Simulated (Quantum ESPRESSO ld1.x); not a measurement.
Pa XXI, configuration [Xe] 4f14 5d3.

Method: scalar-relativistic Kohn-Sham, LDA (Slater exchange, VWN5 correlation), spin-polarised, spherical densities, point nucleus; open shells are filled with parallel spins first; computed with ld1.x of Quantum ESPRESSO 7.5.

Energy parts (hartree):
| part | energy |
|---|---|
| total | -27052.628 |
| kinetic | 31726.710 |
| electron-nucleus | -67280.789 |
| Hartree | 8933.820 |
| exchange-correlation | -432.370 |

Orbitals (lengths in bohr, moments of r in powers of bohr):
| orbital | occ. | eigenvalue (hartree) | <1/r> | <r^4> | <r> |
|---|---|---|---|---|---|
| 1s up | 1 | -4167.79 | 120.6 | 2.072e-07 | 0.01387 |
| 1s down | 1 | -4167.79 | 120.6 | 2.072e-07 | 0.01387 |
| 2s up | 1 | -789.190 | 28.39 | 0.00002854 | 0.05824 |
| 2s down | 1 | -789.162 | 28.39 | 0.00002854 | 0.05824 |
| 2p up | 3 | -660.627 | 23.81 | 0.00002574 | 0.05413 |
| 2p down | 3 | -660.602 | 23.81 | 0.00002574 | 0.05413 |
| 3s up | 1 | -210.281 | 10.47 | 0.001007 | 0.1502 |
| 3s down | 1 | -210.266 | 10.47 | 0.001007 | 0.1502 |
| 3p up | 3 | -174.505 | 9.184 | 0.001192 | 0.1542 |
| 3p down | 3 | -174.489 | 9.184 | 0.001192 | 0.1542 |
| 3d up | 5 | -143.046 | 8.535 | 0.0009176 | 0.1402 |
| 3d down | 5 | -143.023 | 8.535 | 0.0009176 | 0.1402 |
| 4s up | 1 | -64.6823 | 4.579 | 0.02031 | 0.3251 |
| 4s down | 1 | -64.6543 | 4.579 | 0.02029 | 0.3251 |
| 4p up | 3 | -52.9499 | 4.039 | 0.02794 | 0.3495 |
| 4p down | 3 | -52.9215 | 4.039 | 0.02789 | 0.3494 |
| 4d up | 5 | -41.0139 | 3.656 | 0.03476 | 0.3620 |
| 4d down | 5 | -40.9806 | 3.657 | 0.03464 | 0.3618 |
| 4f up | 7 | -28.3050 | 3.323 | 0.03885 | 0.3570 |
| 4f down | 7 | -28.2694 | 3.326 | 0.03853 | 0.3565 |
| 5s up | 1 | -25.5229 | 2.138 | 0.3170 | 0.6571 |
| 5s down | 1 | -25.3910 | 2.144 | 0.3151 | 0.6558 |
| 5p up | 3 | -21.6337 | 1.893 | 0.4673 | 0.7223 |
| 5p down | 3 | -21.4857 | 1.898 | 0.4658 | 0.7213 |
| 5d up | 3 | -17.3724 | 1.666 | 0.7212 | 0.7996 |
| 5d down | 0 | -17.2173 | 1.667 | 0.7228 | 0.7993 |

The highest occupied level is 5d up at -472.73 eV. For comparison, the ionisation energy in NIST's Atomic Spectra Database is 488 eV (theoretical). In exact Kohn-Sham theory the highest level is minus the ionisation energy, but local and semilocal functionals leave it too shallow, through self-interaction and a potential that decays too fast; potentials with the right tail come closer. Summed over all electrons, <r^2> = 11.73 bohr^2, which gives a Langevin (diamagnetic) susceptibility term of -9.29 x 10^-6 cm^3/mol. The density falls to 0.001 e/bohr^3 at r = 1.76 bohr.

Beside tabulated values, note that scalar-relativistic runs lack spin-orbit coupling.

Timing: the calculation behind this took 0.83 s (wall time) on one thread (processor not recorded).
